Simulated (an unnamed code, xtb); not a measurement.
## C3H8Al: 10 structures ranked

10 gas-phase structures of C3H8Al, found in a search over its isomers (lower ones may exist). Each was relaxed with GFN2-xTB; where two conformers were screened, the lower at r2SCAN-D4/def2-SVP//GFN2-xTB is listed:

A. `C[CH][AlH][CH3]`, a doublet
B. `[CH2]C[CH2][AlH2]`, a doublet
C. `C[C](C)[AlH2]`, a doublet
D. `C[CH2][Al][CH3]`, a doublet
E. `CC[CH2][AlH]`, a doublet
F. `CC[CH][AlH2]`, a doublet
G. a doublet given by its coordinates
H. `[CH2][AlH][CH2]C`, a doublet
I. a doublet given by its coordinates
J. `C[CH](C)[AlH]`, a doublet

G (Å):

```yaml
atoms:
  - { symbol: C, position_ang: [-0.7736, -0.6227, 1.3400] }
  - { symbol: C, position_ang: [0.1429, -1.2529, 0.3710] }
  - { symbol: C, position_ang: [2.4722, 0.1657, 2.6535] }
  - { symbol: Al, position_ang: [1.0579, 0.3989, 1.2808] }
  - { symbol: H, position_ang: [-1.0031, -1.1863, 2.2383] }
  - { symbol: H, position_ang: [-1.6291, -0.0976, 0.9301] }
  - { symbol: H, position_ang: [0.5365, -2.2287, 0.6351] }
  - { symbol: H, position_ang: [-0.1162, -1.1613, -0.6776] }
  - { symbol: H, position_ang: [0.9585, 1.6840, 0.4320] }
  - { symbol: H, position_ang: [3.3556, -0.3563, 2.2693] }
  - { symbol: H, position_ang: [2.1420, -0.3993, 3.5328] }
  - { symbol: H, position_ang: [2.8271, 1.1360, 3.0180] }
```

Close contacts (Å): C1–C2 1.48, C1–Al4 2.10, C2–Al4 2.10, C3–Al4 1.98, C1–H5 1.08, C1–H6 1.08, C2–H7 1.08, C2–H8 1.08, C3–H10 1.10, C3–H11 1.10, C3–H12 1.10, Al4–H9 1.54.

I (Å):

```json
{"atom": "C", "x (Å)": "-0.2800", "y (Å)": "-1.0845", "z (Å)": "1.4847"}
{"atom": "C", "x (Å)": "0.8203", "y (Å)": "-1.4660", "z (Å)": "0.5667"}
{"atom": "C", "x (Å)": "0.6845", "y (Å)": "-1.1021", "z (Å)": "-0.8866"}
{"atom": "Al", "x (Å)": "1.3243", "y (Å)": "0.1557", "z (Å)": "1.8512"}
{"atom": "H", "x (Å)": "-0.5427", "y (Å)": "-1.8241", "z (Å)": "2.2368"}
{"atom": "H", "x (Å)": "-1.1522", "y (Å)": "-0.6473", "z (Å)": "1.0038"}
{"atom": "H", "x (Å)": "1.2985", "y (Å)": "-2.4230", "z (Å)": "0.7608"}
{"atom": "H", "x (Å)": "1.6081", "y (Å)": "-1.2886", "z (Å)": "-1.4306"}
{"atom": "H", "x (Å)": "0.4275", "y (Å)": "-0.0459", "z (Å)": "-0.9865"}
{"atom": "H", "x (Å)": "-0.1112", "y (Å)": "-1.6839", "z (Å)": "-1.3596"}
{"atom": "H", "x (Å)": "2.2109", "y (Å)": "-0.0621", "z (Å)": "3.0968"}
{"atom": "H", "x (Å)": "1.3996", "y (Å)": "1.5288", "z (Å)": "1.1416"}
```

Close contacts (Å): C1–C2 1.48, C1–Al4 2.06, C2–C3 1.50, C2–Al4 2.13, C1–H5 1.09, C1–H6 1.09, C2–H7 1.09, C3–H8 1.09, C3–H9 1.09, C3–H10 1.09, Al4–H11 1.54, Al4–H12 1.55.

Which do you expect lowest at r2SCAN-D4/def2-SVP//GFN2-xTB, and how would the others follow?

Calculated order at r2SCAN-D4/def2-SVP//GFN2-xTB: D (0.0), G (5.9), E (8.0), A (8.1), J (11.1), I (12.8), C (13.6), H (15.9), F (18.0), B (31.6) kcal/mol. Less than 1 kcal/mol parts E and A; I and C, so the order within those pairs means little.

Energies above the lowest of each column, in kcal/mol; the last columns are at r2SCAN-D4/def2-SVP geometries and were run for some of them only (a dash: not run or not comparable):

```
structure  GFN2-xTB  HF/STO-3G  r2SCAN-D4/def2-SVP//GFN2-xTB  r2SCAN-D4/def2-SVP  CCSD(T)/def2-SVP + ΔMP2/def2-TZVPP
        D      17.6       10.7                           0.0                 0.0                                 0.0
        G      13.2       18.7                           5.9                 3.5                                 5.2
        E       7.9       23.3                           8.0                 8.9                                   –
        A      18.2        0.0                           8.1                 8.7                                   –
        J      11.2       24.2                          11.1                   –                                   –
        I       0.0       29.8                          12.8                   –                                   –
        C       2.8       10.9                          13.6                   –                                   –
        H      26.8        4.5                          15.9                   –                                   –
        F       7.4       13.4                          18.0                   –                                   –
        B      20.0       27.2                          31.6                   –                                   –
```

CCSD(T)/def2-SVP + ΔMP2/def2-TZVPP puts D lowest of those it was run on; GFN2-xTB picks I, HF/STO-3G picks A. Some further structures that were screened fall inside this span and aren't listed. Flexible structures stand in one conformer each, not always the lowest. Frequencies (r2SCAN-D4/def2-SVP) were run for D, G alone. Open shells are spin-unrestricted. ΔMP2 is the change of the MP2 energy from the smaller to the larger basis.

Over these structures GFN2-xTB departs from r2SCAN-D4/def2-SVP//GFN2-xTB by 9.2 kcal/mol on average once a common shift is removed. The r2SCAN-D4/def2-SVP//GFN2-xTB energy: about 7.8 s on a shared host (unnamed code).

Hardware used for the timed runs behind this: 2 threads of AMD EPYC (Zen 3). The machines were shared, and the unnamed code was a development build.
